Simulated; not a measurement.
**Four-centre ligand exchange**

Start structure (CH$_{4}$F$_{4}$Si, singlet), relaxed at PBE0-D4/def2-TZVP:

```
10
angstrom
Si -0.8201 0.9232 -1.6972
F 0.6908 1.0410 -1.3191
F -0.9526 0.2426 -3.0967
F -1.5652 0.0625 -0.6283
F -1.4540 2.3497 -1.7494
H 1.4751 -0.3416 1.0493
C 0.8208 -0.9235 1.6979
H 0.0293 -0.2833 2.0866
H 1.3993 -1.3301 2.5270
H 0.3765 -1.7404 1.1299
```

The step: SiF₄ ([F][Si]([F])([F])[F]) + CH₄ → CH₃F₃Si ([CH3][Si]([F])([F])[F]) + HF; bonds formed: Si1–C7, F2–H6; bonds broken: Si1–F2, H6–C7. Basis: def2-TZVPP and def2-QZVPP; cores frozen in the correlated methods. Extrapolation: Hartree–Fock as exp(−7.88 √X), correlation as X^−2.97. Energies below are by CCSD(T) at an estimated basis limit (MP2 extrapolated from triple and quadruple zeta, plus CCSD(T) − MP2 in triple zeta).

(1) What are the electronic barrier and the energy of the step, from the start structure to the end structure? (An estimate is asked for; the value comes from the calculation.)

No T1 diagnostic of these runs exceeds 0.012.

Results:

(1) Computed: Barrier 3.087 eV; step energy 1.226 eV (uphill); reverse barrier, their difference, 1.861 eV. Barrier and step energy count from the start structure, the reverse barrier from the end structure.

The saddle point: One imaginary mode of 925i cm⁻¹.
| pair | start (Å) | saddle (Å) | end (Å) |
| --- | --- | --- | --- |
| Si1–C7 | 4.20 | 2.05 | 1.82 |
| F2–H6 | 2.85 | 1.20 | 0.93 |
| Si1–F2 | 1.56 | 1.84 | 3.59 |
| H6–C7 | 1.09 | 1.33 | 3.26 |

Zero-point energy (harmonic, PBE0-D4): ZPE is 1.577 eV at the start and 1.510 eV at the saddle, so the barrier goes from 3.087 to 3.020 eV.

Labels in which every atom is bracketed show which atoms are joined, not bond orders.

For scale, one of the runs: CCSD(T)/def2-TZVPP, 253 basis functions, launched by `dft run in.yaml --threads 8 --pin off --events-out ev --progress --plain --max-ram 19148MiB`. Hardware: 8 CPU threads of an Intel Xeon, shared host. Wall time 3.4 min; peak host memory 6.2 GiB.
